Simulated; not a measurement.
Consider the ligand exchange at the Sn–N bond: `O=C=[N][SnH3]` + `[SiH3]S` → `[SiH3][S][SnH3]` + `N=C=O`.

Program: an electronic-structure code. Geometries: PBE0-D4/def2-TZVP. ΔE: electronic, gas phase. CCSD(T)/CBS is the MP2 limit (def2-TZVPP, def2-QZVPP) plus CCSD(T) − MP2 in def2-TZVPP, frozen cores. This one scheme is used for every species. DFT in def2-TZVPP. Elements past krypton have def2 core potentials. For Sn outer-core shells are correlated without core-valence functions, which leaves a few kJ/mol of doubt a bond. Each species was taken in one conformer, which may not be the lowest.

`O=C=[N][SnH3]`:

Cartesian coordinates in Å:
```
O -0.061 1.728 2.504
C 0.246 1.057 1.598
N 0.630 0.373 0.690
Sn -0.089 -0.617 -0.920
H 0.985 -0.232 -2.177
H -0.044 -2.262 -0.498
H -1.668 -0.047 -1.196
```

`[SiH3]S`:

Cartesian coordinates in Å:
```
Si 0.046 -0.526 0.006
S -0.723 1.373 -0.604
H 1.499 -0.644 -0.275
H -0.707 -1.517 -0.799
H -0.182 -0.769 1.453
H 0.067 2.082 0.219
```

`[SiH3][S][SnH3]`:

Cartesian coordinates in Å:
```
Si -1.557 -0.074 0.715
S -0.625 -1.033 -0.941
Sn 1.541 0.007 -0.789
H -0.838 -0.365 1.984
H -2.941 -0.601 0.793
H -1.593 1.402 0.536
H 2.442 -0.659 -2.069
H 2.221 -0.369 0.729
H 1.350 1.692 -0.957
```

`N=C=O`:

Cartesian coordinates in Å:
```
N 0.216 -0.727 0.106
C -0.200 0.404 0.197
O -0.630 1.459 0.418
H 0.615 -1.136 -0.720
```

```json
{"level": "PBE0-D4", "ΔE (kJ/mol)": "-27.9", "difference from CCSD(T)/CBS": "-5.9"}
{"level": "ωB97X-V", "ΔE (kJ/mol)": "-16.9", "difference from CCSD(T)/CBS": "5.1"}
{"level": "ωB97M-V", "ΔE (kJ/mol)": "-20.7", "difference from CCSD(T)/CBS": "1.3"}
{"level": "BLYP", "ΔE (kJ/mol)": "-17.7", "difference from CCSD(T)/CBS": "4.3"}
{"level": "HF/def2-SVP", "ΔE (kJ/mol)": "-5.5", "difference from CCSD(T)/CBS": "16.5"}
{"level": "CCSD/def2-TZVPP", "ΔE (kJ/mol)": "-12.2", "difference from CCSD(T)/CBS": "9.8"}
{"level": "MP2/def2-QZVPP", "ΔE (kJ/mol)": "-22.1", "difference from CCSD(T)/CBS": "-0.1"}
{"level": "SCS-MP2/def2-QZVPP", "ΔE (kJ/mol)": "-16.0", "difference from CCSD(T)/CBS": "6.0"}
{"level": "HF/CBS(def2)", "ΔE (kJ/mol)": "-1.0", "difference from CCSD(T)/CBS": "21.0"}
{"level": "CCSD/CBS(def2)", "ΔE (kJ/mol)": "-19.1", "difference from CCSD(T)/CBS": "2.9"}
{"level": "CCSD(T)/CBS", "ΔE (kJ/mol)": "-22.0", "difference from CCSD(T)/CBS": "0"}
```

Largest T1 diagnostic among the species: 0.018.

From PBE to PBE0 (25 % exact exchange), in def2-TZVPP and without D4, ΔE moves by +3.0 kJ/mol. In def2-TZVPP, CCSD(T) changes the Hartree–Fock value by −13.7 kJ/mol (the triples alone add −3.0 kJ/mol) and MP2 changes it by −16.9 kJ/mol.

CCSD(T)/CBS has its own doubt, a few kJ/mol and more with outer-core shells, so smaller differences from it don't rank the levels.

Wall-clock times of runs on species here (4 to 9 atoms): CCSD(T)/def2-SVP single point (4 runs), 0.45 to 4.5 s each; wB97X-V/def2-TZVPP single point (4 runs), 3.2 to 12 s each; wB97M-V/def2-TZVPP single point (4 runs), 4.3 to 19 s each; MP2/def2-QZVPP single point (3 runs), 5.5 to 25 s each; CCSD(T)/def2-TZVPP single point (4 runs), 3.2 s to 2.3 min each; PBE0-D4/def2-TZVP vibrational analysis (4 runs), 16 s to 2.8 min each. They ran on 2 to 4 threads of Arm Neoverse V1 or Arm Neoverse V2 (where recorded). Some hosts were shared, and the program was a development build.
